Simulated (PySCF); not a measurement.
A GIAO shielding run with PySCF 2.14.0 with density-fitted response routines (density fitting, scalar relativity only through the core potential, gas phase) on Zr(C5H4Me)I3 (C[c-]12->[Zr+]345([I])([I])([I])<-[cH]([cH]->3[cH]->41)[cH]->52, C$_{6}$H$_{7}$I$_{3}$Zr):

```
$ OMP_NUM_THREADS=1 python probes_run.py task.json out

{"job": {"kind": "nmr", "xc": "wB97X-D", "basis": {"default": "pcSseg-1", "I": "def2-TZVP", "Zr": "def2-TZVP"}, "pop": false}, "charge": 0, "multiplicity": 1}
Zr    -0.289893    -0.456989    -1.487982
C      0.346007     0.517010     0.717825
C      1.200429     1.739398     0.796464
C     -1.074732     0.480200     0.673340
C     -1.490873    -0.872473     0.630593
C     -0.330620    -1.686339     0.655492
C      0.796957    -0.831919     0.711290
H      2.206774     1.547365     0.399568
H      1.303611     2.061102     1.845608
H      0.760199     2.573545     0.231724
H     -1.731100     1.348983     0.670543
H     -2.519473    -1.226268     0.568209
H     -0.313303    -2.774764     0.619048
H      1.838640    -1.147893     0.737864
I      2.247630    -0.525066    -2.495472
I     -1.380362     1.800387    -2.564360
I     -1.598422    -2.546870    -2.649504
```

Hardware: 1 thread of an Intel Xeon, shared host. The job also computes ring-centre shieldings.

Q: How large is the calculation?

A: 130 electrons, 327 basis functions and 1667 auxiliary functions.

Q: How long does it take, and how much memory does it need?

A: 9 min of wall time, with 21 SCF cycles and 7 response iterations; peak memory 2.1 GiB. Times on a shared host scatter by some tens of per cent.

Q: And these other runs on the same molecule and hardware: GIAO shielding at PBE0/pcSseg-1 (def2-TZVP on I, def2-TZVP on Zr)?

A: PBE0/pcSseg-1 (def2-TZVP on I, def2-TZVP on Zr): 327 functions, 8.6 min.
